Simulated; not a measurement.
## Nudged elastic band run: BClH$_{5}$NO

input.yaml

```yaml
crystal:
  periodic: [false, false, false]
  atoms:
    - { symbol: B, position_ang: [-0.157047, -0.555711, -0.136363] }
    - { symbol: H, position_ang: [-0.229855, -1.317623, 0.798473] }
    - { symbol: "N", position_ang: [1.041404, 0.219261, -0.317708] }
    - { symbol: H, position_ang: [1.911262, -0.113356, 0.097768] }
    - { symbol: H, position_ang: [1.194153, 0.700503, -1.207304] }
    - { symbol: O, position_ang: [-1.190179, -0.346436, -1.014147] }
    - { symbol: H, position_ang: [-1.974025, -0.863317, -0.751016] }
    - { symbol: Cl, position_ang: [0.729044, 2.712967, 1.584458] }
    - { symbol: H, position_ang: [0.806444, 1.640312, 0.769039] }
basis:
  gaussian: { orbitals: "6-31G*" }
hamiltonian:
  xc: pbe
neb:
  order_check: false
  images: 9
  f_tol: 0.05
  max_iterations: 59
  final_atoms:
    - { symbol: B, position_ang: [-0.07029906, 0.61510129, -0.655795] }
    - { symbol: H, position_ang: [0.23412437, -0.33385335, 3.52328836] }
    - { symbol: "N", position_ang: [1.15032856, 0.20120352, -1.23604158] }
    - { symbol: H, position_ang: [1.24872426, -0.58808316, -1.87062211] }
    - { symbol: H, position_ang: [2.0233455, 0.68200431, -1.03800285] }
    - { symbol: O, position_ang: [-1.30033683, 0.03410189, -0.85315961] }
    - { symbol: H, position_ang: [-1.24817544, -0.73029102, -1.45897902] }
    - { symbol: Cl, position_ang: [-0.04195436, 2.03368339, 0.44503592] }
    - { symbol: H, position_ang: [0.135444, 0.16273312, 2.96747589] }
  initial_path:
    images:
      - { positions_ang: [[-0.157047, -0.555711, -0.136363], [-0.229855, -1.317623, 0.798473], [1.041404, 0.219261, -0.317708], [1.911262, -0.113356, 0.097768], [1.194153, 0.700503, -1.207304], [-1.190179, -0.346436, -1.014147], [-1.974025, -0.863317, -0.751016], [0.729044, 2.712967, 1.584458], [0.806444, 1.640312, 0.769039]] }
      - { positions_ang: [[-0.12515468, -0.44521518, -0.11395156], [-0.19794872, -1.07215135, 0.94108068], [1.10906396, 0.1863603, -0.40074644], [1.90296912, -0.25917698, -0.12438935], [1.32163001, 0.75872912, -1.15331656], [-1.18892644, -0.27240841, -0.96849474], [-1.91754631, -0.85840743, -0.73076061], [0.59119481, 2.57105604, 1.42239314], [0.63591924, 1.4678139, 0.95138545]] }
      - { positions_ang: [[-0.09326235, -0.33471936, -0.09154012], [-0.16604245, -0.8266797, 1.08368835], [1.17672393, 0.1534596, -0.48378487], [1.89467625, -0.40499796, -0.3465467], [1.44910703, 0.81695524, -1.09932913], [-1.18767388, -0.19838082, -0.92284248], [-1.86106763, -0.85349787, -0.71050523], [0.45334563, 2.42914507, 1.26032829], [0.46539447, 1.2953158, 1.13373189]] }
      - { positions_ang: [[-0.06137003, -0.22422354, -0.06912869], [-0.13413617, -0.58120805, 1.22629603], [1.24438389, 0.1205589, -0.56682331], [1.88638337, -0.55081895, -0.56870405], [1.57658404, 0.87518135, -1.04534169], [-1.18642132, -0.12435323, -0.87719023], [-1.80458894, -0.8485883, -0.69024984], [0.31549644, 2.28723411, 1.09826343], [0.29486971, 1.1228177, 1.31607834]] }
      - { positions_ang: [[-0.0294777, -0.11372772, -0.04671725], [-0.1022299, -0.3357364, 1.3689037], [1.31204386, 0.0876582, -0.64986175], [1.8780905, -0.69663993, -0.7908614], [1.70406106, 0.93340747, -0.99135425], [-1.18516876, -0.05032564, -0.83153797], [-1.74811025, -0.84367873, -0.66999445], [0.17764726, 2.14532315, 0.93619858], [0.12434495, 0.9503196, 1.49842479]] }
      - { positions_ang: [[0.00241462, -0.0032319, -0.02430581], [-0.07032362, -0.09026475, 1.51151138], [1.37970382, 0.0547575, -0.73290018], [1.86979762, -0.84246091, -1.01301875], [1.83153807, 0.99163359, -0.93736682], [-1.1839162, 0.02370195, -0.78588571], [-1.69163157, -0.83876917, -0.64973907], [0.03979807, 2.00341219, 0.77413372], [-0.04617982, 0.7778215, 1.68077123]] }
      - { positions_ang: [[-0.01212811, 0.12043474, -0.15060365], [-0.00943403, -0.13898247, 1.91386677], [1.33382877, 0.0840467, -0.83352846], [1.74558295, -0.79158536, -1.18453942], [1.86989956, 0.92970773, -0.95749402], [-1.20720033, 0.02578194, -0.79934049], [-1.60294034, -0.81707354, -0.81158706], [0.02344759, 2.00946643, 0.70831416], [-0.00985505, 0.65480382, 1.93811216]] }
      - { positions_ang: [[-0.02667085, 0.24410138, -0.27690148], [0.05145557, -0.18770019, 2.31622217], [1.28795372, 0.11333591, -0.93415674], [1.62136828, -0.74070981, -1.35606009], [1.90826104, 0.86778188, -0.97762123], [-1.23048446, 0.02786193, -0.81279527], [-1.51424912, -0.79537791, -0.97343505], [0.0070971, 2.01552067, 0.6424946], [0.02646971, 0.53178615, 2.1954531]] }
      - { positions_ang: [[-0.04121358, 0.36776802, -0.40319932], [0.11234517, -0.23641791, 2.71857756], [1.24207867, 0.14262511, -1.03478502], [1.4971536, -0.68983426, -1.52758077], [1.94662253, 0.80585602, -0.99774844], [-1.25376858, 0.02994191, -0.82625005], [-1.42555789, -0.77368228, -1.13528304], [-0.00925339, 2.02157491, 0.57667504], [0.06279447, 0.40876847, 2.45279403]] }
      - { positions_ang: [[-0.05575632, 0.49143465, -0.52949716], [0.17323477, -0.28513563, 3.12093296], [1.19620362, 0.17191432, -1.1354133], [1.37293893, -0.63895871, -1.69910144], [1.98498402, 0.74393017, -1.01787564], [-1.27705271, 0.0320219, -0.83970483], [-1.33686666, -0.75198665, -1.29713103], [-0.02560387, 2.02762915, 0.51085548], [0.09911923, 0.2857508, 2.71013496]] }
      - { positions_ang: [[-0.07029906, 0.61510129, -0.655795], [0.23412437, -0.33385335, 3.52328836], [1.15032856, 0.20120352, -1.23604158], [1.24872426, -0.58808316, -1.87062211], [2.0233455, 0.68200431, -1.03800285], [-1.30033683, 0.03410189, -0.85315961], [-1.24817544, -0.73029102, -1.45897902], [-0.04195436, 2.03368339, 0.44503592], [0.135444, 0.16273312, 2.96747589]] }
```

Command:

```bash
$ dft run input.yaml --threads 1 --pin off --max-ram 2048MiB --backend cpu --events-out ev --progress --plain --runs-dir out
```

Output, in part (warnings, iteration lines):

```
NEB end point (image 0): max|allowed force component| = 2.786e-2 eV/Å (the criterion of neb.relax_end_points is 1.000e-2)
NEB end point (image 10): max|allowed force component| = 1.741e-2 eV/Å (the criterion of neb.relax_end_points is 1.000e-2)
NEB iter   1: max|band force component| = 7.766e0 eV/Å  barrier→ = 3.4645 eV  barrier← = 3.8590 eV  Δτ_max = 0.2000 Å  (292 SCF iters)
NEB iter   2: max|band force component| = 2.883e0 eV/Å  barrier→ = 2.2031 eV  barrier← = 2.5976 eV  Δτ_max = 0.2000 Å  (291 SCF iters)
NEB iter   3: max|band force component| = 1.451e0 eV/Å  barrier→ = 1.9224 eV  barrier← = 2.3169 eV  Δτ_max = 0.2000 Å  (279 SCF iters)
NEB iter   4: max|band force component| = 9.927e-1 eV/Å  barrier→ = 1.8052 eV  barrier← = 2.1997 eV  Δτ_max = 0.2000 Å  (264 SCF iters)
NEB iter   5: max|band force component| = 8.942e-1 eV/Å  barrier→ = 1.6969 eV  barrier← = 2.0914 eV  Δτ_max = 0.1938 Å  (277 SCF iters)
NEB iter   6: max|band force component| = 1.110e0 eV/Å  barrier→ = 1.6813 eV  barrier← = 2.0758 eV  Δτ_max = 0.0998 Å  (269 SCF iters)
NEB iter   7: max|band force component| = 9.963e-1 eV/Å  barrier→ = 1.5747 eV  barrier← = 1.9692 eV  Δτ_max = 0.1021 Å  (254 SCF iters)
NEB iter   8: max|band force component| = 1.260e0 eV/Å  barrier→ = 1.3246 eV  barrier← = 1.7191 eV  Δτ_max = 0.1000 Å  (252 SCF iters)
NEB iter   9: max|band force component| = 1.345e0 eV/Å  barrier→ = 1.0907 eV  barrier← = 1.4852 eV  Δτ_max = 0.0999 Å  (252 SCF iters)
NEB iter  10: max|band force component| = 1.244e0 eV/Å  barrier→ = 1.0155 eV  barrier← = 1.4100 eV  Δτ_max = 0.0998 Å  (240 SCF iters)
NEB iter  11: max|band force component| = 7.800e-1 eV/Å  barrier→ = 1.1383 eV  barrier← = 1.5328 eV  Δτ_max = 0.1009 Å  (248 SCF iters)
NEB iter  12: max|band force component| = 6.287e-1 eV/Å  barrier→ = 1.1730 eV  barrier← = 1.5675 eV  Δτ_max = 0.1001 Å  (247 SCF iters)
NEB iter  13: max|band force component| = 5.089e-1 eV/Å  barrier→ = 1.1279 eV  barrier← = 1.5224 eV  Δτ_max = 0.0996 Å  (251 SCF iters)
NEB iter  14: max|band force component| = 5.686e-1 eV/Å  barrier→ = 1.0521 eV  barrier← = 1.4466 eV  Δτ_max = 0.1028 Å  (246 SCF iters)
NEB iter  15: max|band force component| = 5.885e-1 eV/Å  barrier→ = 1.1664 eV  barrier← = 1.5609 eV  Δτ_max = 0.0998 Å  (248 SCF iters)
NEB iter  16: max|band force component| = 5.253e-1 eV/Å  barrier→ = 1.3648 eV  barrier← = 1.7593 eV  Δτ_max = 0.1042 Å  (253 SCF iters)
NEB iter  17: max|band force component| = 1.198e0 eV/Å  barrier→ = 1.5483 eV  barrier← = 1.9428 eV  Δτ_max = 0.0508 Å  (259 SCF iters)
NEB iter  18: max|band force component| = 1.292e0 eV/Å  barrier→ = 1.5740 eV  barrier← = 1.9685 eV  Δτ_max = 0.0252 Å  (246 SCF iters)
NEB iter  19: max|band force component| = 9.359e-1 eV/Å  barrier→ = 1.5245 eV  barrier← = 1.9190 eV  Δτ_max = 0.0252 Å  (245 SCF iters)
NEB iter  20: max|band force component| = 6.383e-1 eV/Å  barrier→ = 1.4789 eV  barrier← = 1.8734 eV  Δτ_max = 0.0505 Å  (248 SCF iters)
NEB iter  21: max|band force component| = 5.889e-1 eV/Å  barrier→ = 1.3961 eV  barrier← = 1.7905 eV  Δτ_max = 0.1032 Å  (248 SCF iters)
NEB iter  22: max|band force component| = 5.860e-1 eV/Å  barrier→ = 1.2115 eV  barrier← = 1.6060 eV  Δτ_max = 0.1003 Å  (253 SCF iters)
NEB iter  23: max|band force component| = 5.944e-1 eV/Å  barrier→ = 1.0118 eV  barrier← = 1.4062 eV  Δτ_max = 0.0506 Å  (253 SCF iters)
NEB iter  24: max|band force component| = 5.723e-1 eV/Å  barrier→ = 0.9142 eV  barrier← = 1.3087 eV  Δτ_max = 0.0499 Å  (254 SCF iters)
NEB iter  25: max|band force component| = 5.464e-1 eV/Å  barrier→ = 0.8165 eV  barrier← = 1.2110 eV  Δτ_max = 0.1022 Å  (258 SCF iters)
NEB iter  26: max|band force component| = 5.252e-1 eV/Å  barrier→ = 0.7269 eV  barrier← = 1.1214 eV  CI = image 3  Δτ_max = 0.1003 Å  (253 SCF iters)
NEB iter  27: max|band force component| = 6.085e-1 eV/Å  barrier→ = 0.7774 eV  barrier← = 1.1719 eV  CI = image 3  Δτ_max = 0.1009 Å  (250 SCF iters)
NEB iter  28: max|band force component| = 6.383e-1 eV/Å  barrier→ = 0.8381 eV  barrier← = 1.2326 eV  CI = image 3  Δτ_max = 0.1994 Å  (252 SCF iters)
NEB iter  29: max|band force component| = 1.798e0 eV/Å  barrier→ = 1.0155 eV  barrier← = 1.4100 eV  CI = image 7  Δτ_max = 0.1008 Å  (265 SCF iters)
NEB iter  30: max|band force component| = 8.413e-1 eV/Å  barrier→ = 1.1993 eV  barrier← = 1.5938 eV  CI = image 7  Δτ_max = 0.2000 Å  (251 SCF iters)
NEB iter  31: max|band force component| = 1.156e0 eV/Å  barrier→ = 1.5829 eV  barrier← = 1.9774 eV  CI = image 7  Δτ_max = 0.1030 Å  (256 SCF iters)
NEB iter  32: max|band force component| = 8.552e-1 eV/Å  barrier→ = 1.6089 eV  barrier← = 2.0033 eV  CI = image 7  Δτ_max = 0.1001 Å  (244 SCF iters)
NEB iter  33: max|band force component| = 5.530e-1 eV/Å  barrier→ = 1.5219 eV  barrier← = 1.9163 eV  CI = image 7  Δτ_max = 0.0999 Å  (252 SCF iters)
NEB iter  34: max|band force component| = 4.515e-1 eV/Å  barrier→ = 1.4662 eV  barrier← = 1.8607 eV  CI = image 7  Δτ_max = 0.1011 Å  (251 SCF iters)
NEB iter  35: max|band force component| = 3.463e-1 eV/Å  barrier→ = 1.4365 eV  barrier← = 1.8310 eV  CI = image 7  Δτ_max = 0.1033 Å  (247 SCF iters)
NEB iter  36: max|band force component| = 2.846e-1 eV/Å  barrier→ = 1.4239 eV  barrier← = 1.8183 eV  CI = image 7  Δτ_max = 0.1037 Å  (251 SCF iters)
NEB iter  37: max|band force component| = 2.113e-1 eV/Å  barrier→ = 1.4200 eV  barrier← = 1.8145 eV  CI = image 7  Δτ_max = 0.1005 Å  (252 SCF iters)
NEB iter  38: max|band force component| = 2.994e-1 eV/Å  barrier→ = 1.4186 eV  barrier← = 1.8131 eV  CI = image 7  Δτ_max = 0.0500 Å  (252 SCF iters)
NEB iter  39: max|band force component| = 3.492e-1 eV/Å  barrier→ = 1.4180 eV  barrier← = 1.8125 eV  CI = image 7  Δτ_max = 0.0502 Å  (253 SCF iters)
NEB iter  40: max|band force component| = 4.931e-1 eV/Å  barrier→ = 1.4176 eV  barrier← = 1.8121 eV  CI = image 7  Δτ_max = 0.1005 Å  (254 SCF iters)
NEB iter  41: max|band force component| = 6.734e-1 eV/Å  barrier→ = 1.4174 eV  barrier← = 1.8119 eV  CI = image 7  Δτ_max = 0.2000 Å  (255 SCF iters)
NEB iter  42: max|band force component| = 6.555e-1 eV/Å  barrier→ = 1.4174 eV  barrier← = 1.8119 eV  CI = image 7  Δτ_max = 0.1981 Å  (232 SCF iters)
NEB iter  43: max|band force component| = 5.457e-1 eV/Å  barrier→ = 1.4174 eV  barrier← = 1.8118 eV  CI = image 7  Δτ_max = 0.1997 Å  (252 SCF iters)
NEB iter  44: max|band force component| = 4.802e-1 eV/Å  barrier→ = 1.4173 eV  barrier← = 1.8118 eV  CI = image 7  Δτ_max = 0.1964 Å  (235 SCF iters)
NEB iter  45: max|band force component| = 4.233e-1 eV/Å  barrier→ = 1.4173 eV  barrier← = 1.8118 eV  CI = image 7  Δτ_max = 0.2000 Å  (248 SCF iters)
NEB iter  46: max|band force component| = 4.594e-1 eV/Å  barrier→ = 1.4173 eV  barrier← = 1.8118 eV  CI = image 7  Δτ_max = 0.1008 Å  (245 SCF iters)
NEB iter  47: max|band force component| = 3.141e-1 eV/Å  barrier→ = 1.4173 eV  barrier← = 1.8118 eV  CI = image 7  Δτ_max = 0.2000 Å  (244 SCF iters)
NEB iter  48: max|band force component| = 3.298e-1 eV/Å  barrier→ = 1.4173 eV  barrier← = 1.8118 eV  CI = image 7  Δτ_max = 0.1003 Å  (245 SCF iters)
NEB iter  49: max|band force component| = 2.836e-1 eV/Å  barrier→ = 1.4173 eV  barrier← = 1.8118 eV  CI = image 7  Δτ_max = 0.1007 Å  (233 SCF iters)
NEB iter  50: max|band force component| = 4.476e-1 eV/Å  barrier→ = 1.4173 eV  barrier← = 1.8118 eV  CI = image 7  Δτ_max = 0.0505 Å  (239 SCF iters)
NEB iter  51: max|band force component| = 2.965e-1 eV/Å  barrier→ = 1.4173 eV  barrier← = 1.8118 eV  CI = image 7  Δτ_max = 0.0503 Å  (241 SCF iters)
NEB iter  52: max|band force component| = 3.395e-1 eV/Å  barrier→ = 1.4173 eV  barrier← = 1.8118 eV  CI = image 7  Δτ_max = 0.0508 Å  (240 SCF iters)
NEB iter  53: max|band force component| = 3.701e-1 eV/Å  barrier→ = 1.4173 eV  barrier← = 1.8118 eV  CI = image 7  Δτ_max = 0.0500 Å  (240 SCF iters)
NEB iter  54: max|band force component| = 3.434e-1 eV/Å  barrier→ = 1.4173 eV  barrier← = 1.8118 eV  CI = image 7  Δτ_max = 0.1001 Å  (239 SCF iters)
NEB iter  55: max|band force component| = 2.745e-1 eV/Å  barrier→ = 1.4173 eV  barrier← = 1.8118 eV  CI = image 7  Δτ_max = 0.1988 Å  (235 SCF iters)
NEB iter  56: max|band force component| = 1.152e-1 eV/Å  barrier→ = 1.4173 eV  barrier← = 1.8118 eV  CI = image 7  Δτ_max = 0.1897 Å  (231 SCF iters)
NEB iter  57: max|band force component| = 1.649e-1 eV/Å  barrier→ = 1.4173 eV  barrier← = 1.8118 eV  CI = image 7  Δτ_max = 0.1023 Å  (230 SCF iters)
NEB iter  58: max|band force component| = 3.919e-1 eV/Å  barrier→ = 1.4173 eV  barrier← = 1.8118 eV  CI = image 7  Δτ_max = 0.0504 Å  (221 SCF iters)
NEB iter  59: max|band force component| = 2.197e-1 eV/Å  barrier→ = 1.4173 eV  barrier← = 1.8118 eV  CI = image 7  Δτ_max = 0.0998 Å  (216 SCF iters)
Error: NEB band did not converge after 59 iterations: max|band force component| = 2.20e-1 eV/Å (threshold 5.0e-2); raise `neb.max_iterations` in a new run, which can start from the last band evaluated (`neb.initial_path`, with `crystal.atoms` and `neb.final_atoms` set to its first and last images), …
```

The run ended unconverged. The band didn't meet its force threshold, so its energies are provisional: the largest band force was still 0.22 eV/Å, and over the last iterations the top stayed at 1.42 eV. Neighbouring images lie up to 3.0 Å apart, so the band is torn or far too coarse. Inner images lie below an end point, which means an intermediate or an end that isn't the lowest structure nearby. The orbitals stay closed-shell, which can raise the energy where a bond breaks towards radicals; this wasn't checked here.

Final band (atoms are numbered from 1 in the order of the input):

```json
{"image": "0", "path coordinate (Å)": "0.00", "energy (kcal/mol)": "0.0", "B1–H2 (Å)": "1.21", "Cl8–H9 (Å)": "1.35", "B1–Cl8 (Å)": "3.80"}
{"image": "1", "path coordinate (Å)": "3.01", "energy (kcal/mol)": "5.3", "B1–H2 (Å)": "1.22", "Cl8–H9 (Å)": "1.31", "B1–Cl8 (Å)": "3.94"}
{"image": "2", "path coordinate (Å)": "6.02", "energy (kcal/mol)": "5.1", "B1–H2 (Å)": "1.22", "Cl8–H9 (Å)": "1.30", "B1–Cl8 (Å)": "3.74"}
{"image": "3", "path coordinate (Å)": "9.02", "energy (kcal/mol)": "5.1", "B1–H2 (Å)": "1.20", "Cl8–H9 (Å)": "1.30", "B1–Cl8 (Å)": "4.46"}
{"image": "4", "path coordinate (Å)": "12.01", "energy (kcal/mol)": "4.8", "B1–H2 (Å)": "1.22", "Cl8–H9 (Å)": "1.31", "B1–Cl8 (Å)": "3.65"}
{"image": "5", "path coordinate (Å)": "15.00", "energy (kcal/mol)": "5.4", "B1–H2 (Å)": "1.22", "Cl8–H9 (Å)": "1.30", "B1–Cl8 (Å)": "4.03"}
{"image": "6", "path coordinate (Å)": "17.99", "energy (kcal/mol)": "0.0", "B1–H2 (Å)": "1.21", "Cl8–H9 (Å)": "1.35", "B1–Cl8 (Å)": "3.84"}
{"image": "7", "path coordinate (Å)": "20.98", "energy (kcal/mol)": "32.7", "B1–H2 (Å)": "1.40", "Cl8–H9 (Å)": "1.76", "B1–Cl8 (Å)": "2.34"}
{"image": "8", "path coordinate (Å)": "22.92", "energy (kcal/mol)": "-11.3", "B1–H2 (Å)": "2.85", "Cl8–H9 (Å)": "2.86", "B1–Cl8 (Å)": "1.81"}
{"image": "9", "path coordinate (Å)": "24.85", "energy (kcal/mol)": "-9.3", "B1–H2 (Å)": "3.22", "Cl8–H9 (Å)": "4.17", "B1–Cl8 (Å)": "1.79"}
{"image": "10", "path coordinate (Å)": "26.79", "energy (kcal/mol)": "-9.1", "B1–H2 (Å)": "4.30", "Cl8–H9 (Å)": "3.15", "B1–Cl8 (Å)": "1.80"}
```

The run took 15 min on 1 thread of AMD EPYC 7R43 64-Core Processor (Zen 3), with other jobs on the host, peak memory 0.14 GiB.
